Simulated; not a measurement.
Values are calculated unless marked as measured or tabulated.
Hs+, configuration [Rn] 5f14 6d5 7s2. Code: a radial shooting solver on a logarithmic mesh with Libxc functionals. Model: scalar-relativistic Kohn-Sham, exchange-only r2SCAN, spin-polarised, spherical densities, finite nucleus; open shells are filled with parallel spins first (spin-orbit coupling, left out, can overturn this in heavy ions); meta-GGA in the generalised Kohn-Sham scheme; Fermi nuclear charge, rms radius 5.97 fm (estimated from 0.836 A^(1/3) + 0.57 fm).

Unscreened Slater integrals over Kohn-Sham orbitals (cm^-1). They are taken over the spin-up orbitals.

integral,value
"F0(6d,6d)",102830
"F2(6d,6d)",54416
"F4(6d,6d)",36221
"F0(6d,7s)",86372
"G2(6d,7s)",31643
"F0(6d,5f)",129390
"F2(6d,5f)",37544
"F4(6d,5f)",18584
"G1(6d,5f)",14122
"G3(6d,5f)",12115
"G5(6d,5f)",9596.4
"F0(6d,6p)",119490
"F2(6d,6p)",57464
"G1(6d,6p)",63830
"G3(6d,6p)",40024
"F0(7s,7s)",77674
"F0(7s,5f)",99168
"G3(7s,5f)",4783.1
"F0(7s,6p)",94042
"G1(7s,6p)",11262
"F0(5f,5f)",246870
"F2(5f,5f)",124840
"F4(5f,5f)",82754
"F6(5f,5f)",61299
"F0(5f,6p)",177240
"F2(5f,6p)",72073
"G2(5f,6p)",37419
"G4(5f,6p)",29142
"F0(6p,6p)",151380
"F2(6p,6p)",82863

Derived for the open shells (J is the average intra-shell exchange parameter used in DFT+U). 6d: Racah B = F2/49 - 5 F4/441 = 699.9 cm^-1, C = 35 F4/441 = 2875 cm^-1, C/B = 4.11, F4/F2 = 0.666, J = (F2 + F4)/14 = 6474 cm^-1.

The calculation behind this took 0.42 s of wall time on one thread of Arm Neoverse N1. The host was shared with other jobs.
